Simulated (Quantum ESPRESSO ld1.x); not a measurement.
Species: the mendelevium ion Md+. Configuration: [Rn] 5f12 6d2 (not the ground configuration). All-electron calculation, scalar-relativistic Kohn-Sham, LDA (Slater exchange, Perdew-Zunger correlation), spin-polarised, spherical densities, point nucleus; open shells are filled with parallel spins first. Program: ld1.x of Quantum ESPRESSO 7.5.

Normalised radial functions P(r) = r R(r), r in bohr:

| r | 6s down | 6p down | 5f up |
|---|---|---|---|
| 0.0004969 | 0.0636 | 0.0011 | 0.0000 |
| 0.0005831 | 0.0700 | 0.0014 | 0.0000 |
| 0.0006788 | 0.0766 | 0.0018 | 0.0000 |
| 0.0007966 | 0.0839 | 0.0023 | 0.0000 |
| 0.0009349 | 0.0917 | 0.0029 | 0.0000 |
| 0.001088 | 0.0995 | 0.0037 | 0.0000 |
| 0.001277 | 0.1080 | 0.0047 | 0.0000 |
| 0.001499 | 0.1165 | 0.0061 | 0.0000 |
| 0.001745 | 0.1246 | 0.0077 | 0.0000 |
| 0.002048 | 0.1328 | 0.0098 | 0.0000 |
| 0.002403 | 0.1404 | 0.0125 | 0.0000 |
| 0.00282 | 0.1467 | 0.0160 | 0.0000 |
| 0.003283 | 0.1511 | 0.0201 | 0.0000 |
| 0.003852 | 0.1534 | 0.0255 | 0.0000 |
| 0.004521 | 0.1523 | 0.0321 | 0.0000 |
| 0.005263 | 0.1474 | 0.0399 | 0.0000 |
| 0.006176 | 0.1372 | 0.0499 | 0.0000 |
| 0.007247 | 0.1206 | 0.0618 | 0.0001 |
| 0.008437 | 0.0981 | 0.0751 | 0.0001 |
| 0.009901 | 0.0668 | 0.0912 | 0.0002 |
| 0.01162 | 0.0274 | 0.1091 | 0.0004 |
| 0.01353 | -0.0166 | 0.1272 | 0.0007 |
| 0.01587 | -0.0681 | 0.1462 | 0.0013 |
| 0.01863 | -0.1211 | 0.1634 | 0.0023 |
| 0.02169 | -0.1679 | 0.1755 | 0.0038 |
| 0.02545 | -0.2060 | 0.1802 | 0.0064 |
| 0.02986 | -0.2239 | 0.1727 | 0.0108 |
| 0.03477 | -0.2139 | 0.1503 | 0.0175 |
| 0.0408 | -0.1683 | 0.1074 | 0.0285 |
| 0.04788 | -0.0849 | 0.0441 | 0.0455 |
| 0.05574 | 0.0229 | -0.0317 | 0.0694 |
| 0.06541 | 0.1486 | -0.1185 | 0.1054 |
| 0.07676 | 0.2573 | -0.1957 | 0.1551 |
| 0.09007 | 0.3121 | -0.2413 | 0.2201 |
| 0.1049 | 0.2842 | -0.2351 | 0.2952 |
| 0.1231 | 0.1581 | -0.1631 | 0.3835 |
| 0.1444 | -0.0458 | -0.0287 | 0.4705 |
| 0.1681 | -0.2557 | 0.1293 | 0.5361 |
| 0.1973 | -0.4082 | 0.2759 | 0.5657 |
| 0.2315 | -0.4088 | 0.3406 | 0.5316 |
| 0.2695 | -0.2374 | 0.2844 | 0.4240 |
| 0.3163 | 0.0792 | 0.0997 | 0.2270 |
| 0.3712 | 0.4123 | -0.1597 | -0.0424 |
| 0.4321 | 0.6009 | -0.3844 | -0.3350 |
| 0.5071 | 0.5533 | -0.4953 | -0.6352 |
| 0.595 | 0.2407 | -0.4127 | -0.8773 |
| 0.6927 | -0.2084 | -0.1623 | -1.0188 |
| 0.8129 | -0.6805 | 0.2060 | -1.0613 |
| 0.954 | -1.0029 | 0.5706 | -1.0064 |
| 1.111 | -1.1032 | 0.8235 | -0.8899 |
| 1.303 | -1.0089 | 0.9419 | -0.7319 |
| 1.529 | -0.7871 | 0.9105 | -0.5672 |
| 1.78 | -0.5433 | 0.7791 | -0.4232 |
| 2.089 | -0.3196 | 0.5882 | -0.2954 |
| 2.452 | -0.1616 | 0.3951 | -0.1954 |
| 2.877 | -0.0694 | 0.2350 | -0.1218 |
| 3.35 | -0.0262 | 0.1271 | -0.0730 |
| 3.931 | -0.0077 | 0.0578 | -0.0393 |
| 4.613 | -0.0018 | 0.0222 | -0.0192 |
| 5.37 | -0.0003 | 0.0075 | -0.0087 |
| 6.302 | 0.0000 | 0.0019 | -0.0033 |
| 7.396 | 0.0000 | 0.0004 | -0.0010 |
| 8.61 | 0.0000 | 0.0001 | -0.0003 |
| 10.1 | 0.0000 | 0.0000 | -0.0001 |

6s down: eigenvalue -71.667 eV, 5 radial nodes at r = 0.0128, 0.0541, 0.140, 0.305, 0.648 bohr, <r> = 1.22 bohr, 90 % of the charge inside 1.73 bohr. 6p down: eigenvalue -33.926 eV, 4 radial nodes at r = 0.0524, 0.149, 0.337, 0.746 bohr, <r> = 1.56 bohr, 90 % of the charge inside 2.26 bohr. 5f up: eigenvalue -16.711 eV, 1 radial node at r = 0.363 bohr, <r> = 1.05 bohr, 90 % of the charge inside 1.67 bohr.

Run time: the run behind this took 1 s on one thread (processor not recorded).
